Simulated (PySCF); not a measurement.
Isomers of C6H10N (doublet state), one GFN2-xTB conformer each. Single-point energies are computed at B3LYP/pcH-1 (PySCF, gas phase, no added dispersion term), electronic only. GFN2-xTB treats the open shell by occupation alone, and not every SCF solution was tested for stability.

Question: Rank them by B3LYP/pcH-1 energy, lowest first (kJ/mol).
A. `[CH2:1]=[CH:2][N:3][CH:4]1[CH2:5][CH2:6][CH2:7]1` (doublet state) with C1–C2–N3–C4 180°, C2–N3–C4–C5 130°, N3–C4–C5–C6 129°, C4–C5–C6–C7 -13°, C5–C6–C7–C4 13°, N3–C4–C7–C6 -129°
B. `[CH3:1][C@H:2]([NH2:3])[CH2:4][C:5]1[CH:6]=[CH:7]1` (doublet state) with C1–C2–N3–H -178° and -61°, C1–C2–C4–C5 180°, C2–C4–C5–C6 61°
C. `[H]/[C:1]=[CH:2]\[C@H:3]([CH2:4][CH3:5])[N:6]=[CH2:7]` (doublet state) with C1–C2–C3–C4 -121°, C2–C3–C4–C5 173°, C2–C3–N6–C7 -107°

Answer: A (0.0), C (103.9), B (179.3).

As drawn, the lowest has a four-membered ring, which the highest lacks; the highest has a three-membered ring and an N–H bond, which the lowest lacks. GFN2-xTB itself gives, in the same order: 0.0, 167.6, 253.1. Both levels put the same isomer lowest; measured from each level's own lowest isomer, the values differ by up to 73.8 kJ/mol (C[C@H](N)C[C]1C=C1: 253.1 against 179.3).

Time and hardware: 3 timed runs behind this (inputs of 17 atoms) took 62 to 77 s of wall time each, on one thread of Arm Neoverse V1. The hosts were shared with other jobs.
